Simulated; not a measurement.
As, configuration [Ar] 3d10 4s2 4p3.

All-electron calculation, scalar-relativistic Kohn-Sham, PBE, spin-unpolarised, spherical densities, point nucleus. Program: a radial shooting solver on a logarithmic mesh with Libxc functionals.

Energy parts (hartree):
total: -2260.80654
kinetic: 2304.33799
electron-nucleus: -5449.37192
Hartree: 967.83316
exchange-correlation: -83.60577

Orbitals (lengths in bohr, moments of r in powers of bohr; <r^-3> diverges for s and p1/2):
orbital  occ.  eigenvalue (hartree)     <r^2>  <r^-3>      <r>
1s          2             -430.6848  0.002786       -  0.04550
2s          2             -54.63742   0.04848       -   0.2028
2p          6             -47.90835   0.03846    1106   0.1772
3s          2              -6.99360    0.4125       -   0.5983
3p          6              -4.91256    0.4477   153.2   0.6172
3d         10              -1.49370    0.5823   16.91   0.6783
4s          2              -0.53265     4.337       -    1.939
4p          3              -0.19091     7.762   8.355    2.555

The highest occupied level is 4p at -5.195 eV. The density falls to 0.001 e/bohr^3 at r = 4.39 bohr.

Cost: the calculation behind this needed 0.11 s of wall time on one thread (processor not recorded).
